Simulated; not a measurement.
Values are calculated unless marked as measured or tabulated.
Kinetic energies: the exact non-interacting value of the Kohn-Sham orbitals and orbital-free approximations, as 100 (|E| - |E exact|)/|E exact|, negative where the magnitude is too small. Species: Fr [Rn] 7s1; K [Ar] 4s1. Level of theory: non-relativistic Kohn-Sham, r2SCAN, spin-polarised, spherical densities, point nucleus; meta-GGA in the generalised Kohn-Sham scheme (a radial shooting solver on a logarithmic mesh with Libxc functionals). Every spin shell is full or empty, so the densities are truly spherical. Functionals are evaluated on that one density, not self-consistently.

| functional | Fr | K |
|---|---|---|
| exact (hartree) | 22475.5 | 599.263 |
| Thomas-Fermi | -4.47 | -6.96 |
| von Weizsacker | -65.58 | -42.45 |
| TF + vW | +29.95 | +50.59 |
| TF + vW/9 | -0.65 | -0.57 |
| TF + vW/5 | +2.41 | +4.55 |
| APBEK | +0.07 | +0.28 |
| revAPBEK | +0.20 | +0.60 |
| Perdew 92 | -0.64 | -0.55 |
| LKT | +15.44 | +28.57 |
| PG1 | +12.03 | +23.00 |
| Ernzerhof | -0.45 | -0.02 |

Of two timed runs behind this, the shorter took 0.19 s of wall time and the longer 0.35 s, on one thread (processor not recorded).
